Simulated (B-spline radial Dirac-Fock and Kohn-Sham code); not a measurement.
**Energy-loss ionisation edge N1 (4s) of Es**

System: the free einsteinium atom, [Rn] 5f11 7s2. Calculated with a radial atomic solver, using the first Born approximation with generalised oscillator strengths from a Dirac-Hartree-Slater potential (longitudinal and transverse terms; continuum final states only, so no white lines or fine structure). The edge is taken at 1856.5 eV (orbital energy of the model).

Input file task.json (cfg lists n, l and occupation; rrms is the nuclear radius in fm):

```json
{"items": [{
  "Z": 99,
  "q": 0,
  "cfg": [[1, 0, 2], [2, 0, 2], [2, 1, 6], [3, 0, 2], [3, 1, 6], [3, 2, 10], [4, 0, 2], [4, 1, 6], [4, 2, 10], [4, 3, 14], [5, 0, 2], [5, 1, 6], [5, 2, 10], [5, 3, 11], [6, 0, 2], [6, 1, 6], [7, 0, 2]],
  "A": 252,
  "rrms": 5.8505,
  "do": "eels",
  "beams": [[60, 10], [60, 50], [80, 5], [100, 50], [120, 5], [120, 10], [120, 20], [120, 50], [200, 10], [200, 20], [300, 10], [300, 20], [300, 50], [300, 100]]
}]}
```

Command: `python xray2_run.py task.json out`

Partial cross sections σ(β, Δ) in barn, integrated over a window Δ above the edge and up to the collection semi-angle β, for parallel illumination:

```
E₀ (kV)  β (mrad)  Δ = 25 eV  Δ = 50 eV  Δ = 100 eV  Δ = 200 eV  Δ = 300 eV
     60        10      0.975       1.89        3.59        6.56        9.03
     60        50       7.73       15.1        29.2        54.7        77.1
     80         5      0.360      0.698        1.32        2.41        3.30
    100        50       7.27       14.3        27.7        52.4        74.4
    120         5      0.531       1.03        1.96        3.57        4.90
    120        10       1.59       3.09        5.91        10.9        15.1
    120        20       3.51       6.85        13.2        24.5        34.3
    120        50       7.06       13.9        27.0        51.3        73.0
    200        10       2.06       4.01        7.70        14.3        19.9
    200        20       3.74       7.31        14.1        26.4        37.2
    300        10       2.42       4.72        9.08        16.9        23.8
    300        20          ?          ?           ?           ?           ?
    300        50       6.30       12.5        24.6        48.3        70.1
    300       100       7.98       15.8        31.4        64.1        95.7
```

Problem. Give the row for 300 kV and 20 mrad.

Solution. 3.91 b for 25 eV, 7.64 b for 50 eV, 14.8 b for 100 eV, 27.8 b for 200 eV, 39.4 b for 300 eV.
